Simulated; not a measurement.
All-electron atom: the fermium ion Fm16+ in [Hg] 5f4 (the NIST ground configuration). Calculated with a radial shooting solver on a logarithmic mesh with Libxc functionals: Dirac Kohn-Sham, LB94 model potential, spin-unpolarised, spherical densities, finite nucleus; open shells fill j = l - 1/2 first; Fermi nuclear charge, rms radius 5.89 fm (estimated from 0.836 A^(1/3) + 0.57 fm).

Spin-orbit splittings of the eigenvalues, e(l+1/2) - e(l-1/2), with zeta = 2 splitting/(2l+1) and mean radii in bohr:

shell  occ.  splitting (eV)  zeta (eV)  <r> j=l-1/2  <r> j=l+1/2
2p        6            5888       3925      0.03940      0.05080
3p        6            1385      923.4       0.1206       0.1409
3d       10           266.3      106.5       0.1209       0.1267
4p        6           375.1      250.0       0.2756       0.3142
4d       10           66.80      26.72       0.3076       0.3186
4f       14           18.72      5.350       0.3004       0.3057
5p        6           102.0      67.99       0.5748       0.6514
5d       10           15.88      6.351       0.6980       0.7207
5f        4           3.290     0.9401       0.8339       0.8450

The calculation behind this took 0.16 s (wall time) on one thread (processor not recorded).
